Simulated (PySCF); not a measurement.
Isomers of C5H10. Gas-phase values, no solvent. One relaxed conformer stands for each flexible species; it need not be the lowest. Strings in code marks are SMILES.

Calculation: PBE0-D3(BJ)/def2-TZVP (PySCF). 

A: `CC1CCC1`
B: `C[C@H]1C[C@H]1C`
C: `C1CCCC1`
D: `CCCC=C` (C–C–C–C torsion -119°, C–C–C–C torsion -178°)
E: `CCC1CC1` (C–C–C–C torsion 154°)
F: `C(/CC)=C\C` (C–C–C–C torsion 119°)

Problem. A design calls for the lowest HOMO in this set. Which member fits?

Solution. C (-8.69 eV); next is A (-8.32 eV).
